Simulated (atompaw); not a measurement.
Building the PAW (atompaw) potential for americium (Am) (PBEsol, non-relativistic).

```
Element                 : americium
Generator               : atompaw 4.2.0.5
Type                    : PAW
Functional              : PBEsol
Relativity              : non-relativistic
Frozen core             : [Xe] 4f14 5d10
Valence charge          : 17
Reference configuration : 5f6 6s2 6p6 6d0 7s0 7p0 (charge +3)
Partial waves           : 6s (bound): rc 2.20 bohr; 7s (bound, empty): rc 2.15 bohr; 6p (bound): rc 2.90 bohr; 7p (bound, empty): rc 3.00 bohr; 6d (bound, empty): rc 3.00 bohr; 6d channel at -1.4 Ry: rc 3.00 bohr; 5f (bound): rc 1.00 bohr; 5f channel at -1.3 Ry: rc 1.00 bohr
Local potential         : vpsmatchnc scheme with l = 4 at 0.5 Ry, radius 2.90 bohr
Core correction         : smooth core density matched at 2.65 bohr
Augmentation charge     : besselshape compensation charge, radius 2.30 bohr; PAW radius 3.00 bohr; waves and projectors: custom polynom gramschmidtortho
```

All-electron outer shells of the reference configuration (PBEsol, non-relativistic, ld1.x):

```csv
shell,level (eV),outermost node (bohr),outermost maximum (bohr)
5p,-238.22,0.41,0.70
5d,-144.13,0.41,0.75
6s,-61.25,0.84,1.45
6p,-46.05,0.88,1.58
5f,-36.37,0.40,0.90
6d,-24.03,0.99,2.03
7s,-19.70,1.86,3.31
7p,-15.73,2.07,3.75
```

Q: Estimate the cutoffs (Ry, on a coarse ladder) from which the occupation-weighted sum of valence levels, in a spherical-Bessel basis at the reference potential, stays within 10 and 1 mRy of its value at 400 Ry.

A: 160 Ry and 230 Ry.

Q: Does the potential have ghost states?

A: Ghost state, extra bound levels that the all-electron valence spectrum of the same l lacks: s at -108.1 eV. A true bound ghost makes a file unfit for plane-wave use.

Q: Is the overlap operator S = 1 + Σ q|β⟩⟨β| positive definite (Bessel basis up to 400 Ry)?

A: Yes: its lowest eigenvalue is 0.04 (s channel).

Q: Which valence shell sets the plane-wave cutoff?

A: 5f: its level needs 180 Ry to come within 1 mRy, against 12 Ry for 6p.

Time and hardware: the atompaw run behind this took 1.5 s (wall time) on one thread (processor not recorded).
